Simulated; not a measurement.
The numbers below are computed, except where a source is named.
Species: Ds. Configuration: [Rn] 5f13.5 6d9 7s1 7p0.5 (fractional occupations, a model configuration).

Code: a radial shooting solver on a logarithmic mesh with Libxc functionals. Model: Dirac Kohn-Sham, PBE, spin-unpolarised, spherical densities, finite nucleus; open shells fill j = l - 1/2 first; Fermi nuclear charge, rms radius 6.05 fm (estimated from 0.836 A^(1/3) + 0.57 fm).

Energy parts (hartree):
| part | energy |
|---|---|
| total | -45060.9887 |
| kinetic | 63027.1857 |
| electron-nucleus | -123582.8307 |
| Hartree | 16171.9419 |
| exchange-correlation | -677.2856 |

Orbitals (lengths in bohr, moments of r in powers of bohr; <r^-3> diverges for s and p1/2):
orbital,occ.,eigenvalue (hartree),<r>,<r^-3>
1s1/2,2,-6695.583,0.01017,-
2s1/2,2,-1348.118,0.04172,-
2p1/2,2,-1312.928,0.03253,-
2p3/2,4,-953.3630,0.04556,69080
3s1/2,2,-359.1714,0.1103,-
3p1/2,2,-341.8940,0.1021,-
3p3/2,4,-255.3512,0.1253,18610
3d3/2,4,-228.0909,0.1069,3368
3d5/2,6,-212.9565,0.1133,2277
4s1/2,2,-101.3710,0.2368,-
4p1/2,2,-92.94305,0.2324,-
4p3/2,4,-68.47901,0.2750,5407
4d3/2,4,-55.30206,0.2666,953.8
4d5/2,6,-51.27211,0.2781,622.0
4f5/2,6,-33.96009,0.2577,168.2
4f7/2,8,-32.78387,0.2630,152.8
5s1/2,2,-25.70087,0.4706,-
5p1/2,2,-21.97332,0.4789,-
5p3/2,4,-15.08097,0.5635,1516
5d3/2,4,-9.63292,0.5987,239.8
5d5/2,6,-8.64418,0.6246,153.0
5f5/2,6,-2.28343,0.7400,29.58
5f7/2,7.5,-2.08400,0.7581,26.34
6s1/2,2,-4.41975,0.9742,-
6p1/2,2,-3.11580,1.046,-
6p3/2,4,-1.74911,1.287,277.9
6d3/2,4,-0.32125,1.783,24.62
6d5/2,5,-0.22591,1.954,14.01
7s1/2,1,-0.32168,2.601,-
7p1/2,0.5,-0.10160,3.532,-
7p3/2,0,-0.03357,5.333,10.04

The highest occupied level is 7p1/2 at -2.765 eV. The density falls to 0.001 e/bohr^3 at r = 4.52 bohr. The electron density at the nucleus is 2.917e+07 e/bohr^3. Summed over all electrons, <r^2> = 83.06 bohr^2, which gives a Langevin (diamagnetic) susceptibility term of -65.8 x 10^-6 cm^3/mol.

Cost: the calculation behind this needed 0.24 s of wall time on one thread (processor not recorded).
